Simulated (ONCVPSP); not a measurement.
Pa (Z = 91): ONCV pseudisation with PBE, scalar-relativistic reference atom.

- Element: Pa
- Generator: ONCVPSP 4.0.1
- Type: optimised norm-conserving Vanderbilt (ONCV)
- Functional: PBE
- Relativity: scalar-relativistic
- Frozen core: [Xe] 4f14 5d10
- Valence charge: 13
- Reference configuration: 5f2 6s2 6p6 6d1 7s2
- Partial waves: 6s+7s: rc 2.20 bohr, ncon 3, nbas 7, qcut 4.2 1/bohr, 2 projectors; 6p: rc 2.55 bohr, ncon 5, nbas 8, qcut 5.1 1/bohr, 2 projectors, debl 0.6 Ha; 6d: rc 3.95 bohr, ncon 5, nbas 10, qcut 3.8 1/bohr, 2 projectors, debl 1.4 Ha; 5f: rc 1.40 bohr, ncon 4, nbas 9, qcut 8.4 1/bohr, 2 projectors, debl 3 Ha
- Local potential: polynomial inside 0.95 bohr (lpopt 5, dvloc0 -1 Ha)
- Core correction: Teter function, fcfact 5.25, rcfact 1.2

In the p channel the program set the typed energies aside and used -0.823, 0.250 Ha.

(1) Estimate the cutoffs (Ha) at which the residual kinetic energy of the hardest occupied pseudo-wave falls to 1 and 0.1 mHa per electron.

(2) Does the potential have ghost states?

(3) Which valence shell sets the plane-wave cutoff?

## Answers

(1) 72 Ha and 171 Ha.

(2) Ghosts flagged at negative energy: s at -409.0 eV, p at -224.4 eV, d at -45.4 eV; GHOST(+) flagged for s at 59.7 eV. A true bound ghost makes a file unfit for plane-wave use.

(3) 5f: 72 Ha for 1 mHa per electron, against 10 Ha for 6p.

Its largest configuration-test error is -13 meV (5f2 6s2 6p6 6d1 7s0). 1 of 4 tests not solved or not reliable.

Cost: the ONCVPSP run behind this took 6.4 s on one thread (processor not recorded).
